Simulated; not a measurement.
Consider the ligand exchange at a W–Cl bond: `[CH3][W](=[S])(=[S])[Cl]` + NH₃ → `[CH3][W]([NH2])(=[S])=[S]` + HCl.

Calculated with an electronic-structure code (gas phase, PBE0-D4/def2-TZVP geometries, no zero-point term in ΔE). CBS: MP2 limit from def2 TZ/QZ plus the TZ coupled-cluster correction, frozen cores. This one scheme is used for every species. DFT in def2-TZVPP. HSE06 is defined as in plane-wave codes. def2 core potentials past Kr. For W outer-core shells are correlated without core-valence functions, which leaves a few kJ/mol of doubt a bond. One conformer a species, not always the lowest.

(1) Is it downhill or uphill in electronic energy at CCSD(T)/CBS, and by how much? (Best estimate.)

(2) What do these levels give: HSE06-D4, BLYP, r2SCAN, HF/def2-SVP, SCS-MP2/def2-TZVPP, MP2/CBS(def2)? (Best estimate.)

Largest T1 diagnostic among the species: 0.022, so the coupled-cluster value is less sure than usual.

Answers

(1) The calculation gave: Uphill: ΔE = +10.1 kcal/mol.

(2) The program gave: HSE06-D4 10.4, BLYP 10.4, r2SCAN 10.8, HF/def2-SVP 8.3, SCS-MP2/def2-TZVPP 12.4, MP2/CBS(def2) 14.4 kcal/mol.

At CCSD(T), def2-SVP lies −1.8 kcal/mol from the extrapolated value and def2-TZVPP −0.7 kcal/mol. Leaving LDA and LC-ωPBE aside and taking each functional with its dispersion term where it has one, the values, not all of them listed here, spread over 3.1 kcal/mol, from CAM-B3LYP-D4 to PBE-QIDH. LDA lies −1.7 kcal/mol from PBE without D4.

Wall times of runs on species here (2 to 10 atoms): PBE0-D4/def2-TZVPP single point (4 runs), 0.2 to 5.5 s each; LC-wPBE/def2-TZVPP single point (3 runs), 0.75 to 4.2 s each; PBE0-D4/def2-TZVP relaxation (4 runs), 0.65 to 41 s each; CCSD(T)/def2-TZVPP single point (4 runs), 0.25 s to 6.1 min each. They ran on 2 to 4 threads of various AMD EPYC and Arm Neoverse processors (where recorded). Some hosts were shared with other jobs. The program was a development build.
